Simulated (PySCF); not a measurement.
PySCF job for Cl₂HSi, SMILES Cl[SiH]Cl, multiplicity 2, B3LYP/def2-TZVPD. Geometry optimised at PBE0-D3(BJ)/def2-TZVP. The isomer is the one that the SMILES or the coordinates give; other isomers of the formula were not compared.

```python
import numpy as np
from pyscf import gto, scf, dft, lo
from pyscf.data import radii
from pyscf.prop.polarizability import uks as pol

mol = gto.M(
    atom='''
    Cl    0.02446913   -0.37504676   -1.67865731
    Si   -0.13121420    0.78603214    0.00000000
    Cl    0.02446913   -0.37504676    1.67865731
    H     1.00504839    1.74714009    0.00000000
    ''',
    basis='def2-TZVPD',
    charge=0,
    spin=1,
    max_memory=1600,
    verbose=4,
)
mf = dft.UKS(mol, xc='b3lyp').density_fit(auxbasis='def2-universal-jkfit')
mf.grids.level = 3
mf.conv_tol = 1e-10
mf.max_cycle = 100
mf.kernel()
fine, coarse = mf.grids, dft.Grids(mol).set(level=1).build(with_non0tab=True)
for _ in range(3):  # follow internal instabilities
    mf.grids = coarse
    mo, _, stable, _ = mf.stability(return_status=True, nroots=4)
    mf.grids = fine
    if stable:
        break
    mf.kernel(mf.make_rdm1(mo, mf.mo_occ))
mf.analyze()

# [left out here: the lines that compute and print the populations, bond orders and multipoles]
```

Output:

```
PySCF version 2.14.0

[INPUT] verbose = 4
[INPUT] num. atoms = 4
[INPUT] num. electrons = 49
[INPUT] charge = 0
[INPUT] spin (= nelec alpha-beta = 2S) = 1
[INPUT] symmetry False subgroup None
[INPUT] Mole.unit = angstrom
[INPUT] Symbol           X                Y                Z      unit          X                Y                Z       unit  Magmom
[INPUT]  1 Cl     0.024469130000  -0.375046760000  -1.678657310000 AA    0.046239954206  -0.708735660305  -3.172202572899 Bohr   0.0
[INPUT]  2 Si    -0.131214200000   0.786032140000   0.000000000000 AA   -0.247958901654   1.485385469706   0.000000000000 Bohr   0.0
[INPUT]  3 Cl     0.024469130000  -0.375046760000   1.678657310000 AA    0.046239954206  -0.708735660305   3.172202572899 Bohr   0.0
[INPUT]  4 H      1.005048390000   1.747140090000   0.000000000000 AA    1.899266199035   3.301616271348   0.000000000000 Bohr   0.0

nuclear repulsion = 179.833600112717
number of shells = 52
number of NR pGTOs = 224
number of NR cGTOs = 144
basis = def2-TZVPD
ecp = {}


[settings echo left out]
init E= -1210.80307026895
  alpha nocc = 25  HOMO = -0.177551556940184  LUMO = -0.0338795628096444
  beta  nocc = 24  HOMO = -0.363632707826097  LUMO = -0.17755155694018

WARN: HOMO -0.177551556940184 >= LUMO -0.17755155694018

cycle= 1 E= -1210.59861653292  delta_E= 0.204  |g|= 0.236  |ddm|= 1.15
  alpha nocc = 25  HOMO = -0.253192243798164  LUMO = -0.0217278827512031
  beta  nocc = 24  HOMO = -0.304102871613124  LUMO = -0.161368789867243
  HOMO = -0.253192243798  LUMO = -0.161368789867  gap/eV = 2.49864
cycle= 2 E= -1210.57017294896  delta_E= 0.0284  |g|= 0.339  |ddm|= 0.523
  alpha nocc = 25  HOMO = -0.234888828917978  LUMO = -0.0123962824322306
  beta  nocc = 24  HOMO = -0.337090926644179  LUMO = -0.132574699678553
  HOMO = -0.234888828918  LUMO = -0.132574699679  gap/eV = 2.78411
cycle= 3 E= -1210.63069340869  delta_E= -0.0605  |g|= 0.0296  |ddm|= 0.291
  alpha nocc = 25  HOMO = -0.23968814509962  LUMO = -0.0146861640809664
  beta  nocc = 24  HOMO = -0.340507136780255  LUMO = -0.132735480430782
  HOMO = -0.2396881451  LUMO = -0.132735480431  gap/eV = 2.91033
cycle= 4 E= -1210.63106281587  delta_E= -0.000369  |g|= 0.0115  |ddm|= 0.0271
  alpha nocc = 25  HOMO = -0.238796089405941  LUMO = -0.0131127171910895
  beta  nocc = 24  HOMO = -0.338804080089014  LUMO = -0.129822843371876
  HOMO = -0.238796089406  LUMO = -0.129822843372  gap/eV = 2.96531
cycle= 5 E= -1210.63113721033  delta_E= -7.44e-05  |g|= 0.00336  |ddm|= 0.0134
  alpha nocc = 25  HOMO = -0.239613568575262  LUMO = -0.013393700125424
  beta  nocc = 24  HOMO = -0.339272474078274  LUMO = -0.129551156796271
  HOMO = -0.239613568575  LUMO = -0.129551156796  gap/eV = 2.99495
cycle= 6 E= -1210.63114467402  delta_E= -7.46e-06  |g|= 0.000917  |ddm|= 0.00496
  alpha nocc = 25  HOMO = -0.239604599752678  LUMO = -0.0133104741106307
  beta  nocc = 24  HOMO = -0.339076972283894  LUMO = -0.129410098445195
  HOMO = -0.239604599753  LUMO = -0.129410098445  gap/eV = 2.99855
cycle= 7 E= -1210.63114521344  delta_E= -5.39e-07  |g|= 0.000213  |ddm|= 0.00112
  alpha nocc = 25  HOMO = -0.239612001248602  LUMO = -0.0133119112570063
  beta  nocc = 24  HOMO = -0.339071863374704  LUMO = -0.129388067826856
  HOMO = -0.239612001249  LUMO = -0.129388067827  gap/eV = 2.99935
cycle= 8 E= -1210.63114525235  delta_E= -3.89e-08  |g|= 8.72e-05  |ddm|= 0.000308
  alpha nocc = 25  HOMO = -0.239621622147741  LUMO = -0.0133138737403048
  beta  nocc = 24  HOMO = -0.339080591322208  LUMO = -0.129391731300714
  HOMO = -0.239621622148  LUMO = -0.129391731301  gap/eV = 2.99951
cycle= 9 E= -1210.63114525824  delta_E= -5.89e-09  |g|= 1.48e-05  |ddm|= 0.000116
  alpha nocc = 25  HOMO = -0.239620418637376  LUMO = -0.0133123687080502
  beta  nocc = 24  HOMO = -0.339080424911755  LUMO = -0.129390469795499
  HOMO = -0.239620418637  LUMO = -0.129390469795  gap/eV = 2.99951
cycle= 10 E= -1210.63114525862  delta_E= -3.77e-10  |g|= 2.83e-06  |ddm|= 3.97e-05
  alpha nocc = 25  HOMO = -0.239620523480387  LUMO = -0.0133122600501366
  beta  nocc = 24  HOMO = -0.339080240087472  LUMO = -0.1293907712585
  HOMO = -0.23962052348  LUMO = -0.129390771258  gap/eV = 2.99950
cycle= 11 E= -1210.63114525863  delta_E= -1.41e-11  |g|= 1.37e-06  |ddm|= 7.72e-06
  alpha nocc = 25  HOMO = -0.239620463595649  LUMO = -0.0133122214438646
  beta  nocc = 24  HOMO = -0.339080566305216  LUMO = -0.129390728219427
  HOMO = -0.239620463596  LUMO = -0.129390728219  gap/eV = 2.99950
Extra cycle  E= -1210.63114525863  delta_E= 2.27e-12  |g|= 1.29e-06  |ddm|= 2.69e-06
converged SCF energy = -1210.63114525863  <S^2> = 0.7520965  2S+1 = 2.0020954
tot grids = 21520
uhf_internal: lowest eigs of H = [0.32354244 0.3272332  0.33686483 0.33730402]
<class 'pyscf.df.df_jk.DFUKS'> wavefunction is stable in the internal stability analysis
**** SCF Summaries ****
Total Energy =                       -1210.631145258631022
Nuclear Repulsion Energy =             179.833600112716681
[...]
spin_pop of  2 Cl 4f+0     -0.00000
spin_pop of  2 Cl 4f+1      0.00001
spin_pop of  2 Cl 4f+2      0.00002
spin_pop of  2 Cl 4f+3     -0.00000
spin_pop of  3 H 1s        0.06586
spin_pop of  3 H 2s        0.00013
spin_pop of  3 H 3s        0.00023
spin_pop of  3 H 2px      -0.00051
spin_pop of  3 H 2py       0.00026
spin_pop of  3 H 2pz      -0.00002
spin_pop of  3 H 3px       0.00011
spin_pop of  3 H 3py       0.00028
spin_pop of  3 H 3pz      -0.00000
 ** Mulliken Spin Density (per atom)  **
spin density of  0 Cl =      0.08439
spin density of  1 Si =      0.76487
spin density of  2 Cl =      0.08439
spin density of  3 H =      0.06636
 ** Mulliken pop alpha/beta on meta-lowdin orthogonal AOs **
 ** Mulliken pop       alpha | beta **
pop of  0 Cl 1s        0.99999 | 0.99999
pop of  0 Cl 2s        0.99984 | 0.99984
pop of  0 Cl 3s        0.93058 | 0.92970
pop of  0 Cl 4s        0.00145 | 0.00111
pop of  0 Cl 5s        0.00068 | 0.00042
pop of  0 Cl 6s        0.00024 | 0.00012
pop of  0 Cl 2px       0.99996 | 0.99996
pop of  0 Cl 2py       0.99996 | 0.99996
pop of  0 Cl 2pz       0.99995 | 0.99995
pop of  0 Cl 3px       0.97713 | 0.92054
pop of  0 Cl 3py       0.90621 | 0.88839
pop of  0 Cl 3pz       0.83464 | 0.82795
pop of  0 Cl 4px       0.00196 | 0.00055
pop of  0 Cl 4py       0.00123 | 0.00106
pop of  0 Cl 4pz       0.00126 | 0.00120
pop of  0 Cl 5px       0.00013 | 0.00012
pop of  0 Cl 5py       0.00021 | 0.00019
pop of  0 Cl 5pz       0.00022 | 0.00017
pop of  0 Cl 6px       0.00021 | 0.00014
pop of  0 Cl 6py       0.00017 | 0.00015
pop of  0 Cl 6pz       0.00011 | 0.00010
pop of  0 Cl 7px       0.00003 | 0.00002
pop of  0 Cl 7py       0.00007 | 0.00006
pop of  0 Cl 7pz       0.00009 | 0.00008
pop of  0 Cl 3dxy      0.00095 | 0.00085
pop of  0 Cl 3dyz      0.00449 | 0.00476
pop of  0 Cl 3dz^2     0.00308 | 0.00306
pop of  0 Cl 3dxz      0.00127 | 0.00157
pop of  0 Cl 3dx2-y2    0.00095 | 0.00093
pop of  0 Cl 4dxy      0.00010 | 0.00011
pop of  0 Cl 4dyz      0.00024 | 0.00023
pop of  0 Cl 4dz^2     0.00031 | 0.00031
pop of  0 Cl 4dxz      0.00024 | 0.00015
pop of  0 Cl 4dx2-y2    0.00018 | 0.00016
pop of  0 Cl 5dxy      0.00013 | 0.00004
pop of  0 Cl 5dyz      0.00016 | 0.00013
pop of  0 Cl 5dz^2     0.00011 | 0.00010
pop of  0 Cl 5dxz      0.00007 | 0.00008
pop of  0 Cl 5dx2-y2    0.00008 | 0.00008
pop of  0 Cl 4f-3      0.00003 | 0.00003
pop of  0 Cl 4f-2      0.00012 | 0.00011
pop of  0 Cl 4f-1      0.00040 | 0.00038
pop of  0 Cl 4f+0      0.00014 | 0.00015
pop of  0 Cl 4f+1      0.00008 | 0.00008
pop of  0 Cl 4f+2      0.00019 | 0.00018
pop of  0 Cl 4f+3      0.00002 | 0.00002
pop of  1 Si 1s        0.99999 | 0.99999
pop of  1 Si 2s        0.99983 | 0.99982
pop of  1 Si 3s        0.72359 | 0.50344
pop of  1 Si 4s        0.00600 | 0.00373
pop of  1 Si 5s        0.00018 | 0.00019
pop of  1 Si 6s        0.00019 | 0.00018
pop of  1 Si 2px       0.99994 | 0.99992
pop of  1 Si 2py       0.99992 | 0.99993
pop of  1 Si 2pz       0.99992 | 0.99992
pop of  1 Si 3px       0.67119 | 0.20287
pop of  1 Si 3py       0.36692 | 0.29996
pop of  1 Si 3pz       0.26503 | 0.26338
pop of  1 Si 4px       0.00270 | 0.00234
pop of  1 Si 4py       0.00529 | 0.00504
pop of  1 Si 4pz       0.00650 | 0.00636
pop of  1 Si 5px       0.00015 | 0.00012
pop of  1 Si 5py       0.00038 | 0.00038
pop of  1 Si 5pz       0.00052 | 0.00052
pop of  1 Si 6px       0.00005 | 0.00001
pop of  1 Si 6py       0.00003 | 0.00003
pop of  1 Si 6pz       0.00002 | 0.00002
pop of  1 Si 3dxy      0.00877 | 0.00521
pop of  1 Si 3dyz      0.00513 | 0.00542
pop of  1 Si 3dz^2     0.00782 | 0.00668
pop of  1 Si 3dxz      0.00507 | 0.00532
pop of  1 Si 3dx2-y2    0.00324 | 0.00286
pop of  1 Si 4dxy      0.00058 | 0.00072
pop of  1 Si 4dyz      0.00099 | 0.00104
pop of  1 Si 4dz^2     0.00121 | 0.00118
pop of  1 Si 4dxz      0.00038 | 0.00029
pop of  1 Si 4dx2-y2    0.00014 | 0.00015
pop of  1 Si 5dxy      0.00060 | 0.00015
pop of  1 Si 5dyz      0.00056 | 0.00057
pop of  1 Si 5dz^2     0.00037 | 0.00036
pop of  1 Si 5dxz      0.00001 | 0.00002
pop of  1 Si 5dx2-y2    0.00003 | 0.00003
pop of  1 Si 4f-3      0.00027 | 0.00025
pop of  1 Si 4f-2      0.00021 | 0.00027
pop of  1 Si 4f-1      0.00114 | 0.00104
pop of  1 Si 4f+0      0.00056 | 0.00067
pop of  1 Si 4f+1      0.00017 | 0.00023
pop of  1 Si 4f+2      0.00010 | 0.00012
pop of  1 Si 4f+3      0.00019 | 0.00029
pop of  2 Cl 1s        0.99999 | 0.99999
pop of  2 Cl 2s        0.99984 | 0.99984
pop of  2 Cl 3s        0.93058 | 0.92970
pop of  2 Cl 4s        0.00145 | 0.00111
pop of  2 Cl 5s        0.00068 | 0.00042
pop of  2 Cl 6s        0.00024 | 0.00012
pop of  2 Cl 2px       0.99996 | 0.99996
pop of  2 Cl 2py       0.99996 | 0.99996
pop of  2 Cl 2pz       0.99995 | 0.99995
pop of  2 Cl 3px       0.97713 | 0.92054
pop of  2 Cl 3py       0.90621 | 0.88839
pop of  2 Cl 3pz       0.83464 | 0.82795
pop of  2 Cl 4px       0.00196 | 0.00055
pop of  2 Cl 4py       0.00123 | 0.00106
pop of  2 Cl 4pz       0.00126 | 0.00120
pop of  2 Cl 5px       0.00013 | 0.00012
pop of  2 Cl 5py       0.00021 | 0.00019
pop of  2 Cl 5pz       0.00022 | 0.00017
pop of  2 Cl 6px       0.00021 | 0.00014
pop of  2 Cl 6py       0.00017 | 0.00015
pop of  2 Cl 6pz       0.00011 | 0.00010
pop of  2 Cl 7px       0.00003 | 0.00002
pop of  2 Cl 7py       0.00007 | 0.00006
pop of  2 Cl 7pz       0.00009 | 0.00008
pop of  2 Cl 3dxy      0.00095 | 0.00085
pop of  2 Cl 3dyz      0.00449 | 0.00476
pop of  2 Cl 3dz^2     0.00308 | 0.00306
pop of  2 Cl 3dxz      0.00127 | 0.00157
pop of  2 Cl 3dx2-y2    0.00095 | 0.00093
pop of  2 Cl 4dxy      0.00010 | 0.00011
pop of  2 Cl 4dyz      0.00024 | 0.00023
pop of  2 Cl 4dz^2     0.00031 | 0.00031
pop of  2 Cl 4dxz      0.00024 | 0.00015
pop of  2 Cl 4dx2-y2    0.00018 | 0.00016
pop of  2 Cl 5dxy      0.00013 | 0.00004
pop of  2 Cl 5dyz      0.00016 | 0.00013
pop of  2 Cl 5dz^2     0.00011 | 0.00010
pop of  2 Cl 5dxz      0.00007 | 0.00008
pop of  2 Cl 5dx2-y2    0.00008 | 0.00008
pop of  2 Cl 4f-3      0.00003 | 0.00003
pop of  2 Cl 4f-2      0.00012 | 0.00011
pop of  2 Cl 4f-1      0.00040 | 0.00038
pop of  2 Cl 4f+0      0.00014 | 0.00015
pop of  2 Cl 4f+1      0.00008 | 0.00008
pop of  2 Cl 4f+2      0.00019 | 0.00018
pop of  2 Cl 4f+3      0.00002 | 0.00002
pop of  3 H 1s        0.56776 | 0.50190
pop of  3 H 2s        0.00222 | 0.00208
pop of  3 H 3s        0.00064 | 0.00040
pop of  3 H 2px       0.00090 | 0.00142
pop of  3 H 2py       0.00117 | 0.00091
pop of  3 H 2pz       0.00047 | 0.00049
pop of  3 H 3px       0.00048 | 0.00037
pop of  3 H 3py       0.00059 | 0.00031
pop of  3 H 3pz       0.00056 | 0.00056
In total            25.00000 | 24.00000
 [note: PySCF takes these on meta-Lowdin orbitals]
 ** Mulliken atomic charges   ( Nelec_alpha | Nelec_beta ) **
charge of  0Cl =     -0.25493  (     8.66966      8.58527 )
charge of  1Si =      0.59308  (     7.08590      6.32102 )
charge of  2Cl =     -0.25493  (     8.66966      8.58527 )
charge of  3H =     -0.08321  (     0.57478      0.50843 )
Dipole moment(X, Y, Z, Debye): -0.02494,  1.03200,  0.00000
Mulliken charges [-0.2157  0.4816 -0.2157 -0.0503] spin [0.0853 0.7259 0.0853 0.1035]
lowdin charges [ 0.1494 -0.1793  0.1494 -0.1196] spin [0.1383 0.6261 0.1383 0.0974]
meta_lowdin charges [-0.2549  0.5931 -0.2549 -0.0832] spin [0.0844 0.7649 0.0844 0.0664]
bond order Cl1-Si2: Mayer 1.139, Wiberg (Lowdin) 2.238
bond order Cl1-Cl3: Mayer 0.041, Wiberg (Lowdin) 0.320
bond order Si2-Cl3: Mayer 1.139, Wiberg (Lowdin) 2.238
bond order Cl1-H4: Mayer 0.038, Wiberg (Lowdin) 0.196
bond order Si2-H4: Mayer 0.951, Wiberg (Lowdin) 0.981
bond order Cl3-H4: Mayer 0.038, Wiberg (Lowdin) 0.196
dipole / D [-0.0249  1.032  -0.    ] traceless quadrupole (Buckingham) / D A [[ 0.2208 -0.0176 -0.    ]
 [-0.0176  1.9917  0.    ]
 [-0.      0.     -2.2125]]
ESP charges [-0.083   0.1436 -0.083   0.0225]
Isotropic polarizability 57.9155315132
Polarizability anisotropy 19.9787639895
```

The run converged.

Cost: roughly 60 core-seconds.
